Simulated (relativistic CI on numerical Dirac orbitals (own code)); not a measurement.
Line list: Electric-dipole lines, Pa LXXXVI

These numbers are calculated, not measured: Dirac-Coulomb-Breit CI, separate exchange-only KLI orbitals for each configuration, model QED (radiative potential, 1s self-energy scaled to tabulated hydrogen-like ionisation energies), unscaled Slater integrals (own radial code, finite nucleus).

Configurations in the expansion (outside the closed core 1s2): 2s2.2p2, 2s.2p3, 2p4, 2s2.2p.3s, 2p3.3s, 2s2.2p.3p, 2p3.3p, 2s2.2p.3d, 2p3.3d, 2s.2p2.3s, 2s.2p2.3p, 2s.2p2.3d, 2s2.2p.4s, 2s2.2p.4p, 2s2.2p.4d, 2s2.2p.4f, 2s2.3s2, 2s2.3s.3p, 2s2.3s.3d, 2s2.2p.5s, 2s2.3p2, 2s2.2p.5p, 2s2.2p.5d, 2s.2p2.4s, 2s2.2p.5f, 2s2.2p.5g, 2s2.3p.3d, 2s.2p2.4p, 2s.2p2.4d, 2s.2p.3s2, 2s2.3d2, 2s.2p2.4f, 2s.2p.3s.3p, 2s.2p.3s.3d, 2s.2p.3p2, 2s.2p.3p.3d. Levels of other configurations are missing.

```tsv
λ vac (Å)	Lower	Upper	A (s⁻¹)	log gf	S velocity/length
0.6639	2s2.2p2 1D_2 [3]	2s2.2p.3d 3F°_3 [70]	3.71e+15	0.23	1.00
0.6646	2s.2p3 1D°_2 [12]	2s.2p2.3d 3F_3 [219]	3.66e+15	0.23	1.00
0.6651	2s.2p3 3D°_3 [9]	2s.2p2.3d 3F_4 [209]	3.74e+15	0.35	1.00
0.6661	2s2.2p2 3P_0 [1]	2s2.2p.3d 3D°_1 [32]	4.98e+15	0.00	1.00
0.6662	2s.2p3 3P°_2 [4]	2s.2p2.3d 3P_1 [96]	4.57e+15	-0.04	0.99
0.6667	2s.2p3 3P°_2 [4]	2s.2p2.3d 3D_2 [93]	4.13e+15	0.14	0.99
0.6670	2s.2p3 1P°_1 [5]	2s.2p2.3d 3D_1 [103]	4.36e+15	-0.06	0.99
0.6670	2s.2p3 1P°_1 [5]	2s.2p2.3d 3F_2 [102]	4.82e+15	0.21	1.00
0.6671	2s.2p3 3P°_2 [4]	2s.2p2.3d 3D_3 [92]	3.95e+15	0.27	1.00
0.6682	2p4 3P_2 [14]	2p3.3d 3D°_2 [255]	4.58e+15	0.19	0.99
0.6683	2p4 3P_2 [14]	2p3.3d 3F°_3 [254]	4.22e+15	0.30	1.00
0.8172	2s.2p3 3P°_2 [16]	2s.2p2.3d 3D_3 [239]	3.01e+15	0.32	1.00
0.8179	2s.2p3 3D°_3 [9]	2s.2p2.3d 3F_4 [118]	1.25e+15	0.05	1.00
0.8195	2s2.2p2 3P_2 [6]	2s2.2p.3d 3D°_3 [85]	5.53e+15	0.59	1.00
0.8206	2s2.2p2 3P_2 [6]	2s2.2p.3d 1D°_2 [82]	2.55e+15	0.11	1.00
0.8218	2s2.2p2 3P_1 [2]	2s2.2p.3d 3P°_2 [33]	2.97e+15	0.18	1.00
0.8223	2s.2p3 5S°_2 [8]	2s.2p2.3d 3F_3 [107]	4.76e+15	0.53	1.00
0.8223	2s2.2p2 1D_2 [3]	2s2.2p.3d 3F°_3 [34]	3.62e+15	0.41	1.00
0.8225	2s.2p3 5S°_2 [8]	2s.2p2.3d 3P_2 [106]	2.42e+15	0.09	0.99
0.8226	2s.2p3 3D°_3 [9]	2s.2p2.3d 3F_4 [111]	4.60e+15	0.62	1.00
0.8228	2s.2p3 3D°_3 [9]	2s.2p2.3d 3D_3 [110]	2.77e+15	0.29	0.99
0.8230	2s.2p3 3P°_2 [16]	2s.2p2.3d 3P_2 [228]	4.68e+15	0.38	0.99
0.8230	2p4 1D_2 [19]	2p3.3d 3F°_3 [282]	2.63e+15	0.27	1.00
0.8233	2s2.2p2 1S_0 [7]	2s2.2p.3d 1P°_1 [88]	3.55e+15	0.03	1.00
0.8234	2s.2p3 3P°_2 [4]	2s.2p2.3d 3D_3 [39]	3.62e+15	0.41	1.00
0.8238	2s.2p3 3S°_1 [11]	2s.2p2.3d 3P_2 [119]	4.63e+15	0.37	1.00
0.8238	2s.2p3 3P°_2 [16]	2s.2p2.3d 3D_3 [226]	3.29e+15	0.37	1.00
0.8240	2s.2p3 1D°_2 [12]	2s.2p2.3d 1F_3 [120]	4.99e+15	0.55	1.00
0.8257	2p4 1D_2 [19]	2p3.3d 1D°_2 [276]	4.77e+15	0.39	0.99
0.8258	2p4 1D_2 [19]	2p3.3d 1F°_3 [275]	4.37e+15	0.50	1.00
0.8259	2p4 3P_1 [18]	2p3.3d 3D°_2 [273]	4.46e+15	0.36	0.99
0.8260	2p4 3P_2 [14]	2p3.3d 3D°_3 [139]	5.86e+15	0.62	1.00
0.8288	2s.2p3 1P°_1 [5]	2s.2p2.3d 3D_2 [40]	3.25e+15	0.22	1.00
2.3578	2s2.2p.3d 3F°_2 [31]	2s2.2p.4f 3G_3 [147]	7.66e+14	0.65	1.00
2.3598	2s2.2p.3d 3F°_3 [70]	2s2.2p.4f 3G_4 [300]	7.35e+14	0.74	1.00
2.3654	2s.2p2.3d 3D_2 [38]	2s.2p2.4f 3F°_3 [157]	7.56e+14	0.65	1.00
2.3703	2s2.2p.3d 3D°_1 [32]	2s2.2p.4f 3F_2 [148]	6.87e+14	0.46	1.00
2.4525	2s2.2p.3d 3F°_4 [80]	2s2.2p.4f 3G_5 [304]	6.93e+14	0.84	1.00
2.4561	2s.2p2.3d 3G_5 [108]	2s.2p2.4f 3H°_6 [359]	7.61e+14	0.95	1.00
2.4650	2s2.2p.3d 3P°_2 [33]	2s2.2p.4f 3D_3 [150]	6.69e+14	0.63	1.00
2.4687	2s2.2p.3d 3F°_3 [34]	2s2.2p.4f 3G_4 [149]	7.76e+14	0.81	1.00
2.4693	2s.2p2.3d 3D_3 [39]	2s.2p2.4f 3F°_4 [159]	7.72e+14	0.80	1.00
2.4789	2s.2p2.3d 3D_2 [40]	2s.2p2.4f 3F°_3 [160]	7.29e+14	0.67	1.00
2.8529	2s2.2p2 1D_2 [3]	2s.2p3 1D°_2 [12]	1.50e+14	-0.04	1.02
5.4181	2s2.2p.4f 3G_4 [149]	2s2.2p.5g 3H°_5 [201]	2.32e+14	1.05	1.00
```

Terms are leading LS components. Brackets give the number of a level in order of energy, since labels repeat. The list gives strong lines, with weight on those to low levels, among the lowest 400 of 791 levels, so that lines to higher ones, which can be the strongest, are missing. Levels whose partners in the same complex of configurations lie outside the list can be far off, and so can their lines. Rates are taken at the computed energies, electric ones in the length gauge. A velocity-to-length ratio far from 1 marks an uncertain rate.

At this charge energies of transitions that change n are usually good to better than 1 %, and those within a shell (Δn = 0) to a few per cent.

LS names give the leading component of a level, which can be under half, so a name can repeat, a term be missing and a line seem to break the LS rules.

Time and hardware: the run behind this took 5.8 s of wall time on one thread (processor not recorded).
